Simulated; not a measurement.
Reactions of C2H10SiSn (`[CH3][SnH]([CH3])[SiH3]`).

Isolated molecules relaxed with PBE0-D4/def2-TZVP; ΔE leaves out vibrations. CBS: MP2 limit from def2 TZ/QZ plus the TZ coupled-cluster correction, frozen cores. This one scheme is used for every species. Double bonds are as drawn, so ΔE can hold a change between cis and trans. DFT in def2-TZVPP. B3LYP here is the variant with VWN-RPA as its local correlation; programs differ in this. Triplets are unrestricted, without spin–orbit coupling. Elements past krypton have def2 core potentials. For Br, Sn outer-core shells are correlated without core-valence functions, which leaves a few kJ/mol of doubt a bond. Scalar relativity is left out up to krypton. Each species was taken in one conformer, which may not be the lowest.

```csv
reaction,ωB97X-V (eV),B3LYP-D4 (eV),r2SCAN-D4 (eV)
`[CH3][SnH]([CH3])[SiH3]` + `CO[SiH](Br)O[SiH3]` → `[CH3][SnH]([CH3])[CH3]` + `[SiH3]O[SiH](Br)O[SiH3]`,-1.56,-1.56,-1.55
`[CH3][SnH]([CH3])[SiH3]` + `C/C=C/O` → `C/C=C(\O)[SiH3]` + `[CH3][SnH2][CH3]`,0.34,0.36,0.37
`[CH3][SnH]([CH3])[SiH3]` + H₂ → `[CH3][SnH2][CH3]` + SiH₄,0.02,0.06,0.11
`[CH3][SnH]([CH3])[SiH3]` + `C#CCOC` → `[CH3][SnH2][SiH3]` + `C#CCOCC`,0.04,0.07,0.05
`[CH3][SnH]([CH3])[SiH3]` + BH₃ → `[BH2][SnH]([CH3])[SiH3]` + CH₄,-0.18,-0.21,-0.26
`[CH3][SnH]([CH3])[SiH3]` → `CC[SiH2][SnH3]`,0.15,0.18,0.18
`[CH3][SnH]([CH3])[SiH3]` + `B[SiH2]N[SiH2]F` → `[BH2][SnH]([CH3])[SiH3]` + `C[SiH2]N[SiH2]F`,-0.39,-0.43,-0.40
`[CH3][SnH]([CH3])[SiH3]` + `[AlH2][O][SiH3]` → `[CH3][SnH]([CH3])[AlH2]` + disiloxane,0.55,0.56,0.58
`[CH3][SnH]([CH3])[SiH3]` → `[CH3][SnH2][SiH3]` + `[CH2]` (triplet),4.84,4.68,4.52
`[CH3][SnH]([CH3])[SiH3]` + `OC(F)[SiH2][SiH3]` → `[CH3][SnH]([CH3])[OH]` + `FC([SiH3])[SiH2][SiH3]`,-0.38,-0.39,-0.36
```

(1) Give the CCSD(T)/CBS values in the same order. (Best estimate.)

Largest T1 diagnostic: 0.013, for `FC([SiH3])[SiH2][SiH3]`.

Answers

(1) The calculation gave: -1.68, 0.38, 0.10, 0.12, -0.17, 0.29, -0.42, 0.54, 4.82, -0.46 eV.

Wall times of runs on species here (2 to 14 atoms): PBE0-D4/def2-TZVPP single point (25 runs), 0.05 to 7 s each on 2 to 4 threads, plus one NVIDIA H100 GPU for 5 of the runs; PBE0-D4/def2-TZVP vibrational analysis (15 runs), 0.15 s to 3.5 min each on 2 to 4 threads. They ran on various AMD EPYC, Arm Neoverse and Intel Xeon processors (where recorded). Some hosts and some GPUs were shared, and the program was a development build.
